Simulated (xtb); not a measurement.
The xtb input:
```
$ xtb mol.xyz --gfn 2 --chrg 1 --opt vtight --json

# file mol.xyz
3

Sb     0.90607247     0.45871769     0.28078242
Br    -0.82148021     1.10444372    -1.36752509
Br    -0.07798640    -1.65230567     1.06604956
```

### Question
Predict the HOMO-LUMO gap from GFN2-xTB (xtb).

### Answer
1.73 eV

### Question
What total energy at the end of the optimisation does GFN2-xTB give?

### Answer
-10.0045 Eh
